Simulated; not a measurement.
Basis sets compared for Dy(CH2SiH3)3 (C3H15DySi3). Total charge 0; sextet. Geometry PBE-D4/def2-SVP. The program on 4 threads of Arm Neoverse V2 on a shared host; times are rough, and most runs start from earlier orbitals.

```xyz
22

Dy    0.0703    0.3699    0.1211
C     1.6240   -1.4058   -0.1298
Si    2.9299   -0.4871    0.7937
H     1.2463   -2.2979    0.4157
H     1.9135   -1.6941   -1.1615
H     2.1861    0.8251    1.2458
H     3.4327   -1.0246    2.1068
H     4.0696    0.0601   -0.0216
C    -1.6817   -0.4527    1.4173
Si   -2.0692   -2.2174    0.9299
H    -1.5302   -0.3723    2.5176
H    -2.5405    0.2073    1.1407
H    -1.8901   -2.3803   -0.5695
H    -1.1070   -3.1782    1.5864
H    -3.4717   -2.6991    1.2362
C    -0.7808    1.2814   -1.9064
Si   -0.2452    2.9872   -1.4513
H    -0.2700    0.8862   -2.8107
H    -1.8797    1.1851   -2.0345
H    -1.3127    3.9986   -1.1321
H     0.4431    2.7821   -0.0493
H     0.8630    3.6265   -2.2444
```

In the def2 sets Dy takes a core potential; there is no spin–orbit coupling. With an open 4f shell the SCF may have ended on a state above the lowest.

| level | functions | energy (Eh) | HOMO (eV) | LUMO (eV) | wall time |
| --- | --- | --- | --- | --- | --- |
| PBE-D4/def2-SVP | 248 | -1875.3403 | -5.26 | -4.57 | 61 s |
| PBE0-D4/def2-SVP | 248 | -1875.2864 | -6.59 | -1.40 | 2 min |

Problem. Estimate the rows for PBE-D4/def2-TZVP (with forces), PBE0-D4/def2-TZVP.

Solution. 
```
                         level  functions  energy (Eh)  HOMO (eV)  LUMO (eV)  wall time
PBE-D4/def2-TZVP (with forces)        386   -1875.8166      -5.38      -4.70    3.4 min
             PBE0-D4/def2-TZVP        386   -1875.7485      -6.63      -1.49    6.1 min
```
